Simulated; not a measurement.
Cost and result up the ladder for Co(PH2)(CO)4 (C₄H₂CoO₄P) (12 atoms). The state is a singlet with charge 0. Geometry: r2SCAN-D4/def2-SVP.

```xyz
12

Co    0.2575   -0.3098    0.0268
P    -1.7937    0.8019   -0.4858
H    -1.9567    1.5409    0.7303
H    -1.2659    1.9481   -1.1633
C     1.8138   -1.0499    0.4342
O     2.8217   -1.5268    0.6989
C    -0.7477   -1.3117    1.1164
O    -1.4011   -1.9427    1.8175
C     0.7364    1.3295    0.5068
O     1.0717    2.3826    0.8254
C     0.2413   -0.7841   -1.6991
O     0.2226   -1.0782   -2.8080
```

Hardware A = 2 threads of AMD EPYC 7R13 on a shared host and a share (18 GiB) of an NVIDIA H100 80GB HBM3; B = 2 threads of AMD EPYC 7R13 on a shared host. Times are rough, and most runs start from the orbitals of an earlier one. PBE0-D4/def2-TZVPD serves as the yardstick here, not as an exact answer. Differences are given only for rows in sets of like size (and for xTB, whose basis is part of the method), since another set adds its own error. Binding counts from free atoms at the same level (Co quartet, P quartet, H doublet, C triplet, O triplet; other spins of the atoms weren't run), without zero-point energy or a counterpoise term.

LC-ωPBE has ω = 0.4 bohr⁻¹. HSE06 is defined as in plane-wave codes, on full-range PBE exchange.

Run but left out: HF/STO-3G (restricted singlet, unstable in another Hartree–Fock run and untested here); MP2/def2-TZVP, CCSD(T)/def2-SVP (restricted singlet, unstable towards broken spin symmetry).

| level | functions | binding energy per atom (eV) | difference from PBE0-D4/def2-TZVPD (eV) |
| --- | --- | --- | --- |
| r2SCAN-D4/def2-TZVP (with forces) [A] | 342 | 5.00 | 0.15 |
| PBE0-D4/def2-TZVPD [A] | 417 | 4.85 | 0.00 |
| PBE-D4/def2-TZVP [A] | 342 | 5.27 | 0.42 |
| r2SCAN-D4/def2-TZVPD [A] | 417 | 5.00 | 0.15 |
| PBE0-D4/def2-SVP [B] | 171 | 4.92 | – |
| PBE-D4/def2-TZVPD [A] | 417 | 5.27 | 0.42 |
| LC-ωPBE/def2-TZVP [A] | 342 | 4.86 | 0.01 |
| PBE-D4/def2-SVP [B] | 171 | 5.40 | – |
| PBE0-D4/def2-TZVP [A] | 342 | 4.85 | 0.00 |
| HSE06-D4/def2-TZVP [A] | 342 | 4.86 | 0.01 |

Task: Estimate how long each takes.

Result: PBE-D4/def2-SVP [B] 3.3 s; PBE-D4/def2-TZVPD [A] 4.6 s; r2SCAN-D4/def2-TZVPD [A] 4.7 s; PBE0-D4/def2-SVP [B] 6 s; LC-ωPBE/def2-TZVP [A] 6.5 s; PBE-D4/def2-TZVP [A] 7 s; PBE0-D4/def2-TZVP [A] 7 s; PBE0-D4/def2-TZVPD [A] 7.5 s; HSE06-D4/def2-TZVP [A] 8 s; r2SCAN-D4/def2-TZVP (with forces) [A] 9 s. On shared hardware such times vary by a factor of up to 3.
